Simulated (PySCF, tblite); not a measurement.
Isomers of C7H12O2. Computed with GFN2-xTB (tblite): harmonic, unscaled wavenumbers at the GFN2-xTB geometry, gas phase. Errors from tens to a few hundred cm⁻¹ against measured bands are possible. One conformer each.

Electronic energies: PBE0/pcSseg-1 single points on the GFN2-xTB geometries (PySCF, gas phase).

```json
{"SMILES": "C=C(OC)C(=O)CCC", "electronic energy, lowest = 0 (kcal/mol)": "18.1"}
{"SMILES": "COC[C@@H]1CC(=O)[C@H]1C", "electronic energy, lowest = 0 (kcal/mol)": "21.3"}
{"SMILES": "CCC[C@H]1CC(=O)CO1", "electronic energy, lowest = 0 (kcal/mol)": "2.2"}
{"SMILES": "COC1CCC(=O)CC1", "electronic energy, lowest = 0 (kcal/mol)": "1.3"}
{"SMILES": "C=C(C)COC(=O)CC", "electronic energy, lowest = 0 (kcal/mol)": "0.0"}
{"SMILES": "OCC1=C[C@@H](O)CCC1", "electronic energy, lowest = 0 (kcal/mol)": "10.3"}
{"SMILES": "COCCO[C@H]1C=CC1", "electronic energy, lowest = 0 (kcal/mol)": "61.7"}
{"SMILES": "C=C1[C@@H](O)CC[C@H]1OC", "electronic energy, lowest = 0 (kcal/mol)": "24.8"}
```

**Question.** How do GFN2-xTB zero-point energies change the relative energies?

**Answer.** 
| SMILES | ZPE (kcal/mol) | of it from modes above 1550 cm⁻¹ | electronic (kcal/mol) | with ZPE, lowest = 0 (kcal/mol) | lowest mode (cm⁻¹) | rings |
| --- | --- | --- | --- | --- | --- | --- |
| C=C(C)COC(=O)CC | 109.9 | 56.9 | 0.0 | 0.0 | 17i | 0 |
| COC1CCC(=O)CC1 | 112.5 | 53.4 | 1.3 | 3.9 | 58 | 1 |
| CCC[C@H]1CC(=O)CO1 | 111.8 | 53.6 | 2.2 | 4.1 | 55 | 1 |
| OCC1=C[C@@H](O)CCC1 | 112.2 | 55.0 | 10.3 | 12.6 | 56 | 1 |
| C=C(OC)C(=O)CCC | 110.0 | 56.7 | 18.1 | 18.2 | 42 | 0 |
| COC[C@@H]1CC(=O)[C@H]1C | 110.8 | 53.5 | 21.3 | 22.2 | 51 | 1 |
| C=C1[C@@H](O)CC[C@H]1OC | 111.3 | 54.5 | 24.8 | 26.2 | 34 | 1 |
| COCCO[C@H]1C=CC1 | 110.4 | 53.3 | 61.7 | 62.2 | 47 | 1 |

The zero-point energies span 2.6 kcal/mol, from `C=C(C)COC(=O)CC` to `COC1CCC(=O)CC1`. Slightly imaginary modes are left out of the zero-point energy: `C=C(C)COC(=O)CC` 16.6i, 9.6i cm⁻¹. The order is unchanged.

**Question.** And how do the electronic energies of GFN2-xTB itself compare?

**Answer.** `C=C(C)COC(=O)CC` 8.7; `COC1CCC(=O)CC1` 0.0; `CCC[C@H]1CC(=O)CO1` 0.3; `OCC1=C[C@@H](O)CCC1` 11.7; `C=C(OC)C(=O)CCC` 23.3; `COC[C@@H]1CC(=O)[C@H]1C` 16.8; `C=C1[C@@H](O)CC[C@H]1OC` 17.6; `COCCO[C@H]1C=CC1` 48.0 kcal/mol, lowest = 0. Against the energies above, taken from the same isomer `C=C(C)COC(=O)CC`, the largest difference is 22.4 kcal/mol.

**Question.** What do entropy and thermal enthalpy add at 298.15 K and 1 bar (rigid rotor, harmonic oscillator, one conformer each)?

**Answer.** 
```csv
SMILES,point group,symmetry number,S (cal/(mol K)),H − H(0) (kcal/mol),ZPE + H − H(0) − TS (kcal/mol)
COC1CCC(=O)CC1,C1,1,94.0,6.35,90.8
CCC[C@H]1CC(=O)CO1,C1,1,96.7,6.62,89.5
OCC1=C[C@@H](O)CCC1,C1,1,94.4,6.48,90.5
C=C(OC)C(=O)CCC,Cs,1,104.0,7.49,86.5
COC[C@@H]1CC(=O)[C@H]1C,C1,1,99.5,7.00,88.1
C=C1[C@@H](O)CC[C@H]1OC,C1,1,95.8,6.62,89.3
COCCO[C@H]1C=CC1,C1,1,99.5,6.85,87.5
```

Not tabulated: `C=C(C)COC(=O)CC` (lowest mode only 17i cm⁻¹).

Wall-clock times with 21 atoms in the input, where recorded: PBE0/pcSseg-1 NMR shielding in PySCF (8 runs), 37 to 90 s each. They ran on one thread of various Arm Neoverse and Intel Xeon processors (where recorded). The times give a sense of scale. Some hosts were shared, so the times are rough.
